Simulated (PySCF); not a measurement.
The aim was a calculation of C2H6OZn, triplet, at the geometry of the source list (a higher spin typed on purpose: for a closed-shell molecule this is an excited state) with HF/3-21G (PySCF).

Here is a job for PySCF.
```python
from pyscf import gto, scf

mol = gto.Mole()
mol.atom = '''
Zn
C  1 2.016783
C  2 1.523111 1 114.549230
H  2 1.088802 3 109.076810 1 117.500460
H  2 1.085783 4 107.157903 3 -118.029641
H  3 1.087531 2 111.722428 5 -61.307721
H  3 1.087759 6 108.368148 2 123.338160
H  3 1.091479 6 107.786641 7 116.505987
O  1 1.739024 2 147.547722 5 -158.088110
H  9 0.952895 1 133.300554 2 168.732226
'''
mol.basis = '3-21g'
mol.spin = 2
mol.verbose = 4
mol.build()

mf = scf.UHF(mol)
mf.max_cycle = 3
mf.kernel()
```

The log (banner, timings and long lists left out):

```
[INPUT] spin (= nelec alpha-beta = 2S) = 2
[INPUT] symmetry False subgroup None
[INPUT] Mole.unit = angstrom
[INPUT] Symbol           X                Y                Z      unit          X                Y                Z       unit  Magmom
[INPUT]  1 Zn     0.000000000000   0.000000000000   0.000000000000 AA    0.000000000000   0.000000000000   0.000000000000 Bohr   0.0
[INPUT]  2 C      2.016783000000   0.000000000000   0.000000000000 AA    3.811167522679   0.000000000000   0.000000000000 Bohr   0.0
[INPUT]  3 C      2.649597468844   0.000000000000   1.385428802336 AA    5.007013556455   0.000000000000   2.618081001500 Bohr   0.0
[INPUT]  4 H      2.301130747295   0.912735992451  -0.521103791866 AA    4.348506889203   1.724821049765  -0.984743449098 Bohr   0.0
[INPUT]  5 H      2.413639596644  -0.832716870385  -0.572723474781 AA    4.561117801063  -1.573606824333  -1.082290512446 Bohr   0.0
[INPUT]  6 H      2.420012734338  -0.911261217796   1.932802092317 AA    4.573161285858  -1.722034129571   3.652466607466 Bohr   0.0
[INPUT]  7 H      2.315825148987   0.849028016734   1.977853571720 AA    4.376275283966   1.604430423710   3.737601565044 Bohr   0.0
[INPUT]  8 H      3.734679174659   0.065629050920   1.287362871351 AA    7.057520803223   0.124020932054   2.432763249786 Bohr   0.0
[INPUT]  9 O     -1.467455704994   0.910655268306   0.203679180975 AA   -2.773089382370   1.720889050990   0.384897869319 Bohr   0.0
[INPUT] 10 H     -2.383869831240   0.722381024820   0.022718302655 AA   -4.504861097656   1.365102294492   0.042931370032 Bohr   0.0

nuclear repulsion = 245.551984749586
number of shells = 38
number of NR pGTOs = 117
number of NR cGTOs = 66
basis = 3-21g
ecp = {}

******** <class 'pyscf.scf.uhf.UHF'> ********
method = UHF
initial guess = minao
damping factor = 0
level_shift factor = 0
DIIS = <class 'pyscf.scf.diis.CDIIS'>
diis_start_cycle = 1
diis_space = 8
diis_damp = 0
SCF conv_tol = 1e-09
SCF conv_tol_grad = None
SCF max_cycles = 3
direct_scf = True
direct_scf_tol = 1e-13
number electrons alpha = 29  beta = 27
Set gradient conv threshold to 3.16228e-05
init E= -1920.94555183053

cycle= 1 E= -1921.94835850006  delta_E=   -1  |g|= 0.494  |ddm|= 2.21
cycle= 2 E= -1922.04208899844  delta_E= -0.0937  |g|= 0.356  |ddm|= 0.815
cycle= 3 E= -1922.09260641057  delta_E= -0.0505  |g|= 0.061  |ddm|=  0.3
SCF not converged.
SCF energy = -1922.09260641057 after 3 cycles  <S^2> = 2.0062036  2S+1 = 3.0041329
```

### Question
What went wrong, and how is it mended?

### Answer
max_cycle is too small for the SCF. The run doesn't converge: `SCF not converged.`. Mend: leave the default of 50.
```diff
 mf = scf.UHF(mol)
-mf.max_cycle = 3
 mf.kernel()
```
The mended run converges to -1922.10353 Eh.
